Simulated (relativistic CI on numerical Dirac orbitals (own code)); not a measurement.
**Sensitivity of the levels of Th LXVI to α and to the nuclear radius**

Computed by Dirac-Coulomb-Breit CI, KLI orbitals optimised for each configuration, derivatives by finite differences, unscaled Slater integrals, QED left out (own radial code, finite nucleus).

Configurations in the expansion (outside the closed core [Ne]): 3s²3p⁶3d⁷, 3s²3p⁵3d⁸, 3s²3p⁴3d⁹, 3s3p⁶3d⁸, 3p⁶3d⁹, 3s3p⁵3d⁹, 3s²3p⁶3d⁶4s, 3s²3p⁶3d⁶4p. Levels of other configurations are missing.

With x = (α/α₀)² − 1 an excitation energy changes as ω = ω₀ + qx; K = 2q/ω₀ is the relative enhancement. Terms are leading LS components, so labels can repeat. The field-shift factor is F = δν/δ⟨r²⟩ for the transition from the lowest level.

Lowest level 3s²3p⁶3d⁷ ⁴F9/2.

| Level | ω₀ (cm⁻¹) | q (cm⁻¹) | F (GHz/fm²) |
| --- | --- | --- | --- |
| 3s²3p⁶3d⁷ ²P3/2 | 138752 | 19840 | -0.286 |
| 3s²3p⁶3d⁷ ²D5/2 | 222101 | 32540 | 3.3 |
| 3s²3p⁶3d⁷ ⁴F7/2 | 1379402 | 1.461e+06 | 90.3 |
| 3s²3p⁶3d⁷ ⁴F9/2 | 1441030 | 1.441e+06 | 90.4 |
| 3s²3p⁶3d⁷ ⁴P3/2 | 1487914 | 1.474e+06 | 91.5 |
| 3s²3p⁶3d⁷ ⁴P5/2 | 1513784 | 1.475e+06 | 91.8 |
| 3s²3p⁶3d⁷ ²P1/2 | 1520629 | 1.467e+06 | 89.3 |
| 3s²3p⁶3d⁷ ²H11/2 | 1526460 | 1.431e+06 | 91.9 |
| 3s²3p⁶3d⁷ ²F7/2 | 1612809 | 1.46e+06 | 92.2 |
| 3s²3p⁶3d⁷ ²F5/2 | 1652408 | 1.456e+06 | 92.4 |
| 3s²3p⁶3d⁷ ²D3/2 | 1853519 | 1.479e+06 | 96.2 |
| 3s²3p⁶3d⁷ ⁴F5/2 | 2828241 | 2.914e+06 | 180 |
| 3s²3p⁶3d⁷ ⁴P3/2 | 2877290 | 2.925e+06 | 180 |
| 3s²3p⁶3d⁷ ²H9/2 | 2914964 | 2.893e+06 | 182 |
| 3s²3p⁶3d⁷ ⁴P1/2 | 2934451 | 2.922e+06 | 179 |
| 3s²3p⁶3d⁷ ²G7/2 | 2942437 | 2.893e+06 | 180 |
| 3s²3p⁶3d⁷ ²D5/2 | 3213103 | 2.924e+06 | 185 |
| 3s²3p⁶3d⁷ ²D3/2 | 4345817 | 4.376e+06 | 270 |
| 3s²3p⁵3d⁸ ⁴G°11/2 | 5000289 | 1.726e+06 | 189 |
| 3s²3p⁵3d⁸ ²D°5/2 | 5127369 | 1.74e+06 | 183 |
| 3s²3p⁵3d⁸ ²F°7/2 | 5140513 | 1.741e+06 | 181 |
| 3s²3p⁵3d⁸ ⁴F°9/2 | 5202948 | 1.732e+06 | 189 |
| 3s²3p⁵3d⁸ ²P°1/2 | 5336063 | 1.758e+06 | 192 |

At this charge energies of transitions that change n are usually good to better than 1 %, and those within a shell (Δn = 0) to a few per cent.

Problem. Which transition from the lowest level has the largest |K|?

Solution. 3s²3p⁶3d⁷ ⁴F7/2 at 1379402 cm⁻¹, K = 2.12.
